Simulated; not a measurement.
Reaction (cleavage of the Sn–B bond): `C[B]([SiH3])[SnH3]` + NH₃ → `[NH2][SnH3]` + `CB[SiH3]`

Calculated with an electronic-structure code (gas phase, PBE0-D4/def2-TZVP geometries, no zero-point term in ΔE). CCSD(T)/CBS adds triple-zeta CCSD(T) − MP2 to the extrapolated MP2 energy (def2 sets, frozen cores). This one scheme is used for every species. DFT in def2-TZVPP. B3LYP here is the variant with VWN-RPA as its local correlation; programs differ in this. Elements past krypton have def2 core potentials. For Sn outer-core shells are correlated without core-valence functions, which leaves a few kJ/mol of doubt a bond.

`C[B]([SiH3])[SnH3]`:

Cartesian coordinates in Å:
```
C -0.675 -1.588 -0.545
B -0.179 -0.186 -0.103
Si -1.447 1.307 0.362
Sn 2.038 0.215 0.105
H -1.681 -1.618 -0.973
H 0.012 -2.176 -1.156
H -0.752 -2.122 0.421
H -0.981 2.110 1.527
H -2.849 0.867 0.619
H -1.462 2.213 -0.826
H 2.995 -0.875 -0.807
H 2.512 0.051 1.744
H 2.469 1.802 -0.368
```

NH₃:

Cartesian coordinates in Å:
```
N 0.179 -0.184 0.117
H -0.643 -0.043 0.691
H 0.608 0.724 -0.017
H -0.143 -0.497 -0.791
```

`[NH2][SnH3]`:

Cartesian coordinates in Å:
```
N 0.515 1.099 0.421
Sn -0.466 -0.570 -0.197
H 1.181 0.915 1.161
H 1.020 1.560 -0.327
H -1.270 -1.174 1.179
H -1.555 -0.053 -1.401
H 0.576 -1.776 -0.836
```

`CB[SiH3]`:

Z-matrix (Å, degrees):
```
C
B 1 1.550
H 1 1.092 2 114.9
H 1 1.106 2 102.7 3 113.8
H 1 1.091 2 116.1 3 -131.0
Si 2 2.018 1 124.4 3 151.8
H 2 1.201 1 118.6 3 -30.5
H 6 1.494 2 107.9 1 -112.4
H 6 1.491 2 111.7 1 130.1
H 6 1.491 2 114.0 1 7.1
```

(1) Is it downhill or uphill in electronic energy at CCSD(T)/CBS, and by how much? (Best estimate.)

(2) What do these levels give: r2SCAN-D4, B3LYP-D4, PBE, B3LYP, HF/def2-TZVPP, HF/def2-QZVPP? (Best estimate.)

Largest T1 diagnostic among the species: 0.014.

Answers

(1) The calculation gave: Uphill: ΔE = +15.4 kJ/mol.

(2) Computed: r2SCAN-D4 14.1, B3LYP-D4 11.9, PBE 16.1, B3LYP 3.8, HF/def2-TZVPP -8.1, HF/def2-QZVPP -9.0 kJ/mol.

The D4 term adds +8.0 kJ/mol with B3LYP and +4.8 kJ/mol with PBE0; it sums over pairs of atoms, weighted by their polarisabilities, and B3LYP, whose exchange is more repulsive, gets the larger term. In def2-TZVPP, CCSD(T) changes the Hartree–Fock value by +21.4 kJ/mol (the triples alone add +2.1 kJ/mol) and MP2 changes it by +21.3 kJ/mol.

Wall times of runs on species here (4 to 13 atoms): PBE0-D4/def2-TZVPP single point (4 runs), 0.46 to 4.2 s each on 2 to 4 threads; B3LYP-D4/def2-TZVPP single point (4 runs), 0.83 to 7 s each on 2 to 4 threads; CCSD(T)/def2-QZVPP single point, 10 s on 2 threads; PBE0-D4/def2-TZVP relaxation (4 runs), 2.4 to 91 s each on 2 to 4 threads; CCSD(T)/def2-TZVPP single point (4 runs), 1.6 s to 5.5 min each on 2 to 4 threads; PBE0-D4/def2-TZVP vibrational analysis (3 runs), 7.5 s to 1.8 min each on 2 threads. They ran on AMD EPYC 7R13 or Arm Neoverse V1 (where recorded). Some hosts were shared, so the times are rough. The program was a development build.
